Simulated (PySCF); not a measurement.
Cost against size for one kind of job: GIAO PBE0/pcSseg-1 NMR shielding, non-relativistic, gas phase in PySCF; work: shieldings, ring-centre shieldings, charges and field gradients. Hardware: one thread, Arm Neoverse N1 (aarch64), on a shared host. The host was shared with other jobs, so the times are rough.

| species (SMILES) | atoms | electrons | basis functions | SCF cycles | wall time |
| --- | --- | --- | --- | --- | --- |
| F[C@@H]1[SiH2]SCS[C@H]1F | 14 | 88 | 187 | 13 | 49 s |
| C1=Cn2cccc2CO1 | 16 | 64 | 188 | 14 | ? |
| C1CCCPCC1 | 20 | 64 | 191 | 13 | 54 s |
| C=NC1=CCS(=O)(=O)C1 | 16 | 76 | 195 | 14 | ? |
| Cc1ccc(P(C)P)cc1 | 22 | 90 | 244 | 14 | 1.8 min |

Question: Estimate the withheld figures.

Answer: `C1=Cn2cccc2CO1`: 49 s; `C=NC1=CCS(=O)(=O)C1`: 49 s.

Question: Which species took longest, and how many times the shortest run?

Answer: `Cc1ccc(P(C)P)cc1`, at 1.8 min: about 2.2 times the shortest (49 s).
